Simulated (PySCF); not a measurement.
Compound: Au(SPMe3)(OH), C₃H₁₀AuOPS (singlet state).
Bonds: Au1–S2, Au1–O16, S2–P3, P3–C4, P3–C5, P3–C6. Hydrogens: H7, H8, H9 on C4; H10, H11, H12 on C5; H13, H14, H15 on C6; H17 on O16.

Theory: PBE0-D3(BJ)/def2-SVP geometry optimisation, gas phase, def2 core potentials past Kr in PySCF 2.14.0.

What internal coordinates does the optimisation give?

| bond | length (Å) |
| --- | --- |
| Au1–S2 | 2.337 |
| Au1–O16 | 1.972 |
| S2–P3 | 2.011 |
| P3–C4, P3–C5, P3–C6 | 1.811 |
| C4–H7 and 8 like bonds | 1.100 |
| O16–H17 | 0.964 |

Bonds in one row agree within 0.01 Å and their mean is given. A selection of angles:
| angle | degrees |
| --- | --- |
| S2–Au1–O16 | 175.9 |
| Au1–S2–P3 | 95.2 |
| S2–P3–C4 | 113.4 |
| S2–P3–C5 | 109.3 |
| C4–P3–C5 | 106.6 |
| P3–C4–H7 | 110.8 |
| P3–C4–H8 | 108.5 |
| P3–C4–H9 | 108.1 |
| H7–C4–H8 | 110.3 |
| H13–C6–H15 | 110.5 |
| Au1–O16–H17 | 107.6 |

Torsions: Au1–S2–P3–C4 63° (synclinal). The mirror-image conformer, all signs reversed, is as good.

Au1 (gold bonded to O and S) is almost linear (angle 175.9°). P3 (phosphorus bonded to 3 C and S) is distorted tetrahedral (angles from 106.6° to 113.7°). All 3 C–P bonds measure 1.810 to 1.812 Å.

Point group: C1 (no symmetry element, even within 0.4 Å). No PBE0-D3(BJ)/def2-SVP frequencies stand behind this structure, so it isn't proved a minimum.

Timing: the PBE0-D3(BJ)/def2-SVP geometry optimisation behind this (17 atoms in its input) took 6 min (wall time) on one thread of Arm Neoverse V2, with a peak memory of 0.76 GiB. The host was shared, so the time is rough.
